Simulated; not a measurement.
Reactions of C2H8AlB, SMILES `[BH2][Al]([CH3])[CH3]`.

Computed with an electronic-structure code on PBE0-D4/def2-TZVP structures; ΔE is electronic, products minus reactants. CBS: MP2 limit from def2 TZ/QZ plus the TZ coupled-cluster correction, frozen cores. This one scheme is used for every species. Double bonds are as drawn, so ΔE can hold a change between cis and trans. DFT in def2-TZVPP. For Br outer-core shells are correlated without core-valence functions, which leaves a few kJ/mol of doubt a bond. Scalar relativity is left out up to krypton. Each species was taken in one conformer, which may not be the lowest. Close contacts that the SMILES don't draw, and that count in the energies: S···Al 2.56 Å in `[CH3][AlH][O]CS`; S···Al 2.52 Å in `[CH3][Al]([CH3])[CH2]S`.

| reaction | CCSD/CBS(def2) (eV) | r2SCAN-D4 (eV) | HF/CBS(def2) (eV) | B2PLYP (eV) | CCSD(T)/CBS(def2) (eV) |
| --- | --- | --- | --- | --- | --- |
| `[BH2][Al]([CH3])[CH3]` + `N[SiH2]CO` → `BN[SiH2]CO` + `[CH3][AlH][CH3]` | -1.71 | -1.74 | -1.79 | -1.79 | -1.72 |
| `[BH2][Al]([CH3])[CH3]` + `C=CNC` → `BN(C)C=C` + `[CH3][AlH][CH3]` | -1.98 | -1.98 | -1.89 | -2.02 | -2.02 |
| `[BH2][Al]([CH3])[CH3]` + `O[SiH](Br)O[SiH3]` → `CO[SiH](Br)O[SiH3]` + `[BH2][AlH][CH3]` | 1.00 | 1.02 | 0.80 | 0.98 | 1.01 |
| `[BH2][Al]([CH3])[CH3]` + `[SiH3]/N=C/Cl` → `C/C(Cl)=N\[SiH3]` + `[BH2][AlH][CH3]` | 0.20 | 0.18 | 0.15 | 0.21 | 0.20 |
| `[BH2][Al]([CH3])[CH3]` + `N=CO` → `BN=CO` + `[CH3][AlH][CH3]` | -1.38 | -1.55 | -1.37 | -1.54 | -1.41 |
| `[BH2][Al]([CH3])[CH3]` + `N[SiH2]F` → `BN[SiH2]F` + `[CH3][AlH][CH3]` | -1.68 | -1.72 | -1.73 | -1.76 | -1.70 |
| `[BH2][Al]([CH3])[CH3]` + `[CH3][AlH][O]CS` → `[CH3][Al]([CH3])[CH2]S` + `B[O][AlH][CH3]` | -2.74 | -2.70 | -2.75 | -2.79 | -2.73 |
| `[BH2][Al]([CH3])[CH3]` + `C1=NC1` → `BC1C=N1` + `[CH3][AlH][CH3]` | -0.55 | -0.64 | -0.55 | -0.64 | -0.58 |
| `[BH2][Al]([CH3])[CH3]` + H–F → `BF` + `[CH3][AlH][CH3]` | -1.79 | -1.87 | -2.05 | -1.94 | -1.78 |
| `[BH2][Al]([CH3])[CH3]` + `BN` → `B[NH][Al]([CH3])[CH3]` + BH₃ | -1.20 | -1.16 | -1.28 | -1.21 | -1.20 |

Largest T1 diagnostic: 0.015, for `BN=CO`.

Wall-clock times of runs on species here (2 to 14 atoms): PBE0-D4/def2-TZVPP single point (25 runs), 0.15 to 7.5 s each on 2 to 4 threads, plus one NVIDIA H100 GPU for one of the runs; r2SCAN-D4/def2-TZVPP single point (25 runs), 0.5 to 11 s each on 2 to 4 threads, plus one NVIDIA H100 GPU for one of the runs; CCSD(T)/def2-TZVPP single point (25 runs), 0.25 s to 14 min each on 2 to 4 threads, plus one NVIDIA H100 GPU for one of the runs; PBE0-D4/def2-TZVP vibrational analysis (22 runs), 1.2 s to 3.8 min each on 2 to 4 threads. They ran on various AMD EPYC, Arm Neoverse and Intel Xeon processors (where recorded). Some hosts and some GPUs were shared, and the program was a development build.
